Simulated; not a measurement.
Removal energies from the seaborgium ion Sg9+, [Hg] 5f12 6p5, by Delta-SCF beside the eigenvalue of the level emptied. Calculated with a radial shooting solver on a logarithmic mesh with Libxc functionals: scalar-relativistic Kohn-Sham, r2SCAN, spin-polarised, spherical densities, finite nucleus; meta-GGA in the generalised Kohn-Sham scheme; Fermi nuclear charge, rms radius of each element as measured or else 0.836 A^(1/3) + 0.57 fm. Open shells are filled with parallel spins first.

removed from,final configuration,Delta-SCF (eV),-eigenvalue (eV)
6p,[Hg] 5f12 6p4,169.65,161.61
5f,[Hg] 5f11 6p5,174.18,162.42
6s,[Xe] 4f14 5d10 5f12 6s1 6p5,228.49,219.25
5d,[Xe] 4f14 5d9 5f12 6s2 6p5,345.42,332.62

Cost: 5 timed runs behind this needed 0.29 s of wall time each, on one thread (processor not recorded).
